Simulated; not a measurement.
Reactions of C2H5BClN (`C=NBCCl`).

Gas-phase electronic energies from the program, PBE0-D4/def2-TZVP geometries. CBS: MP2 limit from def2 TZ/QZ plus the TZ coupled-cluster correction, frozen cores. This one scheme is used for every species. Functionals use def2-TZVPP. Elements past krypton have def2 core potentials. For Br, I outer-core shells are correlated without core-valence functions, which leaves a few kJ/mol of doubt a bond. Scalar relativity is left out up to krypton. Each species was taken in one conformer, which may not be the lowest. Close contacts that the SMILES don't draw, and that count in the energies: Cl···B 2.14 Å in `S[SiH2]BCCl`; Cl···B 2.18 Å in `[AlH2][BH]CCl`.

```json
{"reaction": "`C=NBCCl` + `C#C[SiH](C)Cl` → `C#CBN=C` + `C[SiH](Cl)CCl`", "CCSD(T)/CBS(def2) (eV)": "0.01"}
{"reaction": "`C=NBCCl` + `BI` → `C=NBI` + `BCCl`", "CCSD(T)/CBS(def2) (eV)": "0.14"}
{"reaction": "`C=NBCCl` + `C=C=CO` → `OBCCl` + `C=C=CN=C`", "CCSD(T)/CBS(def2) (eV)": "-0.84"}
{"reaction": "`C=NBCCl` + `FB[SiH2]S` → `C=NBF` + `S[SiH2]BCCl`", "CCSD(T)/CBS(def2) (eV)": "0.01"}
{"reaction": "`C=NBCCl` + `[SiH3]BCl` → `C=NB[SiH3]` + `ClBCCl`", "CCSD(T)/CBS(def2) (eV)": "-0.14"}
{"reaction": "`C=NBCCl` + `C[SiH]([AlH2])Cl` → `[AlH2][BH]CCl` + `C=N[SiH](C)Cl`", "CCSD(T)/CBS(def2) (eV)": "?"}
{"reaction": "`C=NBCCl` + SiH₄ → `C=NB[SiH3]` + `CCl`", "CCSD(T)/CBS(def2) (eV)": "0.11"}
{"reaction": "`C=NBCCl` + `C[SiH2]Br` → `C=NBC` + `ClC[SiH2]Br`", "CCSD(T)/CBS(def2) (eV)": "?"}
{"reaction": "`C=NBCCl` + `C[SiH3]` → `C=NBC[SiH3]` + `CCl`", "CCSD(T)/CBS(def2) (eV)": "-0.03"}
{"reaction": "`C=NBCCl` + `C[CH]([SiH3])[AlH][NH2]` → `C=N[BH][AlH][NH2]` + `CC([SiH3])CCl`", "CCSD(T)/CBS(def2) (eV)": "?"}
```

**Question.** Fill in the missing values. (Best estimate.)

**Answer.** Computed: `C=NBCCl` + `C[SiH]([AlH2])Cl` → `[AlH2][BH]CCl` + `C=N[SiH](C)Cl`: +0.83 eV; `C=NBCCl` + `C[SiH2]Br` → `C=NBC` + `ClC[SiH2]Br`: +0.19 eV; `C=NBCCl` + `C[CH]([SiH3])[AlH][NH2]` → `C=N[BH][AlH][NH2]` + `CC([SiH3])CCl`: +0.53 eV.

Largest T1 diagnostic: 0.017, for `C=N[BH][AlH][NH2]`.

Wall times of runs on species here (4 to 15 atoms): PBE0-D4/def2-TZVPP single point (29 runs), 0.45 to 5.5 s each on 2 to 4 threads; PBE0-D4/def2-TZVP relaxation (29 runs), 2 s to 3.3 min each on 2 to 4 threads; CCSD(T)/def2-TZVPP single point (29 runs), 1 s to 15 min each on 2 to 4 threads, plus one NVIDIA H100 GPU for one of the runs; PBE0-D4/def2-TZVP vibrational analysis (22 runs), 7.5 s to 3.9 min each on 2 to 4 threads. They ran on various AMD EPYC, Arm Neoverse and Intel Xeon processors (where recorded). Some hosts and some GPUs were shared, and the program was a development build.
